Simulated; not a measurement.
`[F][GeH2][C](F)(F)F` + H₂ → `[F][GeH3]` + `FC(F)F` at 298.15 K and 1 bar (hydrogenolysis of a Ge–C bond).

Computed with an electronic-structure code on PBE0-D4/def2-TZVP structures; ΔE is electronic, products minus reactants. CBS: MP2 limit from def2 TZ/QZ plus the TZ coupled-cluster correction, frozen cores. This one scheme is used for every species. For Ge outer-core shells are correlated without core-valence functions, which leaves a few kJ/mol of doubt a bond. Scalar relativity is left out up to krypton.

```
              species  CCSD(T)/CBS energy (Eh)  H − E (kJ/mol)  S (J/(mol·K))
`[F][GeH2][C](F)(F)F`              -2514.55457           105.5          360.1
                   H₂                 -1.17544            35.1          130.4
          `[F][GeH3]`              -2177.72589            78.1          252.0
             `FC(F)F`               -338.02896            78.4          259.5
```

H − E and S are ideal-gas, rigid-rotor, harmonic terms from PBE0-D4/def2-TZVP. For small species the MP2-based limit differs from directly extrapolated CCSD(T) by up to some mEh (0.8 for H₂); such offsets cancel only in part. 1 Eh = 2625.50 kJ/mol, R = 8.31446 J/(mol·K).

**Question.** By hand: ΔE, ΔH, ΔS and ΔG.

**Answer.** ΔE = (-2177.72589) + (-338.02896) − (-2514.55457) − (-1.17544) = -0.02484 Eh = -65.2 kJ/mol. Δ(H − E) = 78.1 + 78.4 − 105.5 − 35.1 = 15.9, so ΔH = -49.3 kJ/mol. ΔS = 252.0 + 259.5 − 360.1 − 130.4 = 21.0 J/(mol·K). ΔG = -49.3 − 298.15 × (21.0)/1000 = -55.6 kJ/mol.

**Question.** By hand: the equilibrium constant, and the temperature at which ΔG would vanish if ΔH and ΔS stayed fixed.

**Answer.** log₁₀ K = −ΔG/(RT ln 10) = 9.7. ΔH and −TΔS have one sign here, so there is no such temperature.

ΔH outweighs TΔS. A doubt of 5 kJ/mol in ΔE shifts log₁₀ K by 0.9 here. Modes under 60 cm⁻¹, often nearly free rotors, make the harmonic entropy too high. These are equilibria of isolated gas molecules and say nothing of rates. Largest T1 diagnostic: 0.013 (customary marks: 0.02 for closed shells, 0.045 for open ones).

Wall-clock times of runs on species here (2 to 8 atoms): PBE0-D4/def2-TZVP relaxation (4 runs), 0.15 to 29 s each; PBE0-D4/def2-TZVP vibrational analysis (4 runs), 0.15 s to 2.3 min each. They ran on 2 to 4 threads of Arm Neoverse V1 or Arm Neoverse V2 (where recorded). Some hosts were shared with other jobs. The program was a development build.
